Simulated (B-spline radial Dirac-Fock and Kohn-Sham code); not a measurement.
# Ra⁴⁸⁺: scattering cross sections and density moments

System: the Ra⁴⁸⁺ ion in the configuration [Kr] 4d4.

Level of theory: Dirac-Fock densities; a radial B-spline solver.

```
Sum of ⟨r⟩                          : 7.095 bohr
Sum of ⟨r²⟩                         : 1.957 bohr²
Sum of ⟨1/r⟩                        : 639.26 per bohr
Langevin diamagnetic susceptibility : -1.55 × 10⁻⁶ cm³/mol
Lamb shielding (α²/3)Σ⟨1/r⟩         : 11350 ppm
```

Coherent scattering is the Thomson cross section weighted by f₀², without anomalous dispersion; incoherent scattering is Klein-Nishina weighted by S. The Lamb formula is the non-relativistic shielding expression. Electron correlation is left out. A dash stands where the photon energy is too low for the impulse approximation behind that column.

```
hν (keV)  coherent (b)  incoherent (b)  incoherent per electron (b)
       2          1054               –                            –
       5          1005               –                            –
      10         861.3               –                            –
 17.4793         623.3           4.718                        0.118
      20         556.7           5.504                        0.138
      50         196.8           11.13                        0.278
     200         21.55           13.77                        0.344
     500         4.094           10.94                        0.273
```

Incoherent scattering overtakes coherent scattering between 200 and 500 keV.

Values without a named source are computed, but for edge energies of neutral atoms, which are taken from tables.
